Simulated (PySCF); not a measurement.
# Spectroscopy problems

Level of theory: GIAO PBE0/pcSseg-1 shieldings, structure optimised with GFN2-xTB, in PySCF (relativity neglected, averaged over atoms made equivalent by symmetry, fast rotation or ring inversion, in vacuum, a single conformation).

References, each an isolated molecule treated in the same way: ¹H and ¹³C against TMS. Splittings of carbon signals by F and P are missing where no couplings were computed. Where no couplings were computed, multiplicities follow the n + 1 count of equivalent neighbours, and m marks all less simple cases (inequivalent or close neighbours, rings, F or P nearby). Shifts are as computed. Against solution values, carbons near 30 ppm lie about +3 ppm off and those near 130 ppm about +5 ppm; carbons on Cl a further +6 ppm (rms about the fit 2.1 ppm; single classes can miss by 10 ppm). Of 1328 compounds with measured shifts, 309 miss one by over three times the rms of a fit or turn the order of signals round; such compounds aren't used in these exercises. Signals without a measured value on file couldn't be tested in this way; 1H shifts scatter by 0.2 ppm about their fit, and single ones miss by 0.5 ppm. Carbons bonded to Cl come out too deshielded. OH and NH positions are gas-phase values without hydrogen bonding to other molecules.

Question: C$_{3}$ClF$_{3}$O. ¹³C{¹H} NMR (computed): δ 205.4 (C), 133.8 (C), 63.4 (C). Give a structure.

Answer: `FC(C(=C=O)Cl)(F)F`. Rings plus π bonds: 2 (no ring in the answer). 3 carbon signals for 3 carbons: no two carbons are equivalent. Carbon types of the structure: 3 × C. δC 205.4: central carbon of a ketene. δC 133.8: CF3 carbon; 3 electronegative neighbours deshield it. δC 63.4: terminal carbon of a ketene.

The data come from this structure; uniqueness wasn't tested.

Question: C$_{3}$H$_{10}$O$_{3}$Si. ¹H NMR (400 MHz, computed): δ 4.87 (s, 2H), 3.96 (t, 2H), 3.82 (s, 3H), 3.80 (t, 2H), 1.84 (br s, 1H). ¹³C{¹H} NMR (computed): δ 67.8, 65.1, 50.1. Identify the compound.

Answer: `C(CO[SiH2]OC)O`. The formula gives 0 degrees of unsaturation. 3 carbon signals for 3 carbons: no two carbons are equivalent. Carbon types of the structure: 2 × CH2, 1 × CH3, leaving 3 H on heteroatoms. δC 67.8, 65.1: sp3 CH2 bonded to O; deshielded by the electronegative neighbour. δC 50.1: methyl carbon bonded to O; pulled downfield by the heteroatom. δH 3.96, 3.80: hydrogen on an sp3 CH2 bonded to O; its carbon carries O, which withdraws density. δH 1.84: hydrogen on an alcohol oxygen; labile proton, position sensitive to the medium.

The data come from this structure; uniqueness wasn't tested.

Of two timed runs behind this (PBE0/pcSseg-1 NMR shielding; inputs of 8 to 17 atoms), the shorter took 14 s of wall time and the longer 26 s, on one thread of Arm Neoverse V1 or Arm Neoverse V2. The hosts were shared with other jobs, which can slow a run.
